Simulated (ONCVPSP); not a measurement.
LDA (Perdew-Wang 92) ONCV dataset for hydrogen (H), scalar-relativistic all-electron reference.

* Element: H (Z = 1)
* Generator: ONCVPSP 4.0.1
* Type: optimised norm-conserving Vanderbilt (ONCV)
* Functional: LDA (Perdew-Wang 92)
* Relativity: scalar-relativistic
* Frozen core: none
* Valence charge: 1
* Reference configuration: 1s1
* Partial waves: 1s: rc 1.00 bohr, ncon 4, nbas 9, qcut 5.1 1/bohr, 2 projectors, debl 1.8 Ha; p scattering state at 0.24 Ha: rc 0.80 bohr, ncon 3, nbas 6, qcut 11 1/bohr, 2 projectors, debl 3.9 Ha
* Local potential: polynomial inside 0.75 bohr (lpopt 5, dvloc0 0 Ha)
* Core correction: none

All-electron outer shells of the reference configuration (LDA (PZ), scalar-relativistic, ld1.x):

| shell | level (eV) | outermost node (bohr) | outermost maximum (bohr) |
| --- | --- | --- | --- |
| 1s | -6.36 | – | 1.05 |

Problem. Estimate the cutoffs (Ha) at which the residual kinetic energy of the hardest occupied pseudo-wave falls to 1 and 0.1 mHa per electron.

Solution. 16 Ha and 153 Ha.

Problem. Does the potential have ghost states?

Solution. No bound ghost flagged; no localised positive-energy state flagged.

Run time: the ONCVPSP run behind this needed 1.4 s on one thread (processor not recorded).
